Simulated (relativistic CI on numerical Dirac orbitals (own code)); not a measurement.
Calculated at this level of theory: Dirac-Coulomb-Breit CI, separate exchange-only KLI orbitals for each configuration, QED by a radiative potential, unscaled Slater integrals (own radial code, finite nucleus).

The strongest absorption lines from the ground level of an ion, among the configurations computed and to levels below about 2010 eV (vacuum wavelength in nm, gf): 0.99609 (0.0011), 1.0188 (0.0017), 1.4075 (0.57).

**Question.** Which ion is it?
A. Ds LXXXIX
B. Lr LXXX
C. Ac LXVIII
D. Lr LXXXII

**Answer.** D. Lr LXXXII has 22 electrons and the ground level 3s2 3p6 3d4 3P_0; the strongest line goes to 3s2 3p5 3d5 3D°_1. The pattern of lines fixes the number of electrons, and along that sequence the line energies rise steadily with the charge (about as its square where n changes within one kind of shell, about linearly where n is kept but much faster in heavy ions where fine structure, which grows about as Z⁴, sets the gap, and irregularly where shells cross), which fixes Z. Configurations outside the model, such as inner-shell arrays, can give stronger lines. At this charge energies of transitions that change n are usually good to better than 1 %, and those within a shell (Δn = 0) to a few per cent.

LS names give the leading component of a level, which can be under half, so a name can repeat, a term be missing and a line seem to break the LS rules.

The calculation behind this took 2 s (wall time) on one thread (processor not recorded).
